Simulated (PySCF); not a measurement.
**Steps of a relaxation of Pm(OH)3(H2O)**

Pm(OH)3(H2O) (singlet in the valence; each metal's 4f electrons, 4 of them, lie in its core potential, out of spins and levels). PySCF 2.14.0, RKS PBE0, Pm lcecp-1-SVP with ECP50, O def2-SVP, H def2-SVP; non-relativistic Hamiltonian with scalar-relativistic core potentials where named; density fitting; no spin-orbit coupling. Origin of the start: template. Columns: position (Å) and force (eV/Å). Energies are counted from the last step; some of the 60 steps are shown. Forces carry noise of the integration grid, about 0.01 to 0.03 eV/Å.

Run from Python with OMP_NUM_THREADS=2. Where DIIS fails, smearing, a level shift and second-order steps follow.
It took 5.5 min on 2 threads of Arm Neoverse V1, on a shared host, from the converged density of the start.

```xyz
10
step 0  E = 0.609 eV
Pm    0.0226   -0.0202    0.0214     1.56   -1.42    1.47
O     1.2979    1.2551    1.2967    -0.66   -0.50   -0.79
H     2.0650    1.5272    1.8163    -0.40   -0.18   -0.27
O    -1.2527   -1.2955    1.2967     0.13    0.94   -0.86
H    -2.0198   -1.5676    1.8163     0.50    0.05   -0.18
O     1.2979   -1.2955   -1.2539    -0.96    0.65    0.33
H     1.5700   -2.0626   -1.7735    -0.09    0.36    0.36
O    -1.4265    1.4289   -1.4277    -0.32    0.33   -0.30
H    -1.4528    2.3983   -1.4540     0.06   -0.22    0.06
H    -2.0815    1.1409   -2.0827     0.18   -0.01    0.17
```

```xyz
10
step 20  E = 0.153 eV
Pm    0.1682   -0.2272    0.1037    -0.02   -0.05   -0.01
O     1.2650    1.2895    1.1062    -0.01    0.01   -0.01
H     1.8035    1.8760    1.6348     0.02    0.01    0.01
O    -1.4383   -1.1130    1.1721     0.01    0.02   -0.02
H    -2.0947   -1.5657    1.6995     0.01    0.00    0.00
O     1.1546   -1.4628   -1.3112    -0.03    0.05    0.03
H     1.6566   -2.0332   -1.8903     0.02   -0.03   -0.01
O    -1.2043    1.3530   -1.3255    -0.05   -0.04   -0.05
H    -1.3075    2.2831   -1.0919    -0.01   -0.01    0.00
H    -1.9832    1.1089   -1.8417     0.07    0.03    0.06
```

```xyz
10
step 39  E = 0.145 eV
Pm    0.2051   -0.2849   -0.0150    -0.02    0.02    0.04
O     1.1612    1.3648    0.9336    -0.01   -0.01   -0.01
H     1.6956    1.9923    1.4190     0.00   -0.01   -0.01
O    -1.4852   -1.0840    0.9921     0.03    0.01   -0.04
H    -2.1779   -1.5212    1.4839    -0.02   -0.02    0.03
O     1.3112   -1.5971   -1.2573    -0.04    0.04    0.03
H     1.8200   -2.2272   -1.7628     0.05   -0.05   -0.04
O    -1.2059    1.3957   -1.2833    -0.15   -0.01   -0.03
H    -1.1577    2.2420   -0.8176     0.01   -0.03   -0.02
H    -2.1467    1.2283   -1.4371     0.15    0.04    0.05
```

Q: Where does the relaxation end?

A: It stopped unconverged at step 59:
```xyz
10
step 59  E = 0
Pm    0.0279   -0.4247   -0.1681
O     0.6783    1.5539    0.5520
H     1.2513    2.1922    0.9788
O    -1.5175   -1.3205    0.9454
H    -2.1531   -1.8017    1.4772
O     1.3783   -1.7020   -1.1695
H     1.9611   -2.3401   -1.5849
O    -1.1217    1.5385   -1.2292
H    -0.4860    1.9758   -0.5773
H    -1.9988    1.8374   -0.9689
```
